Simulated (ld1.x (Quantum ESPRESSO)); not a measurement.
Pseudopotential generation for Rb (Z = 37): PAW, PBE, scalar-relativistic.

ld1.x (Quantum ESPRESSO) 7.5 input, shortened:

```
&input
   title='Rb', zed=37., rel=1, dft='PBE', iswitch=3,
   config='[Kr] 4d-2 5s1 5p0'
 /
 &inputp
   pseudotype=3, lpaw=.true., tm=.true., lloc=-1, rcloc=2.30,
   nlcc=.false.,
   which_augfun='PSQ', rmatch_augfun=1.90
 /
5
4S  1  0   2.00   0.00  1.90  2.20  0.0
5S  2  0   1.00   0.00  1.90  2.20  0.0
4P  2  1   6.00   0.00  3.00  3.50  0.0
5P  3  1   0.00   0.00  3.00  3.50  0.0
4D  3  2  -2.00   0.05  3.05  3.50  0.0
 &test
   configts(1)='4s2 4p6 5s1 5p0'
 /
```

All-electron outer shells of the reference configuration (PBE, scalar-relativistic, ld1.x):

```json
{"shell": "3p", "level (eV)": "-224.88", "outermost node (bohr)": "0.19", "outermost maximum (bohr)": "0.44"}
{"shell": "3d", "level (eV)": "-103.96", "outermost node (bohr)": "–", "outermost maximum (bohr)": "0.39"}
{"shell": "4s", "level (eV)": "-31.89", "outermost node (bohr)": "0.62", "outermost maximum (bohr)": "1.25"}
{"shell": "4p", "level (eV)": "-15.96", "outermost node (bohr)": "0.64", "outermost maximum (bohr)": "1.42"}
{"shell": "5s", "level (eV)": "-2.23", "outermost node (bohr)": "1.79", "outermost maximum (bohr)": "4.38"}
{"shell": "5p", "level (eV)": "-0.75", "outermost node (bohr)": "2.21", "outermost maximum (bohr)": "6.21"}
```

**Question.** Is a potential produced?

**Answer.** No. ld1.x (Quantum ESPRESSO) 7.5 stopped with "new_paw_hamiltonian: negative rho": the spherical valence density built from the smooth waves and the augmentation charge turned negative at some radius.

Cost: the run behind this lasted 0.19 s of wall time on one thread (processor not recorded).
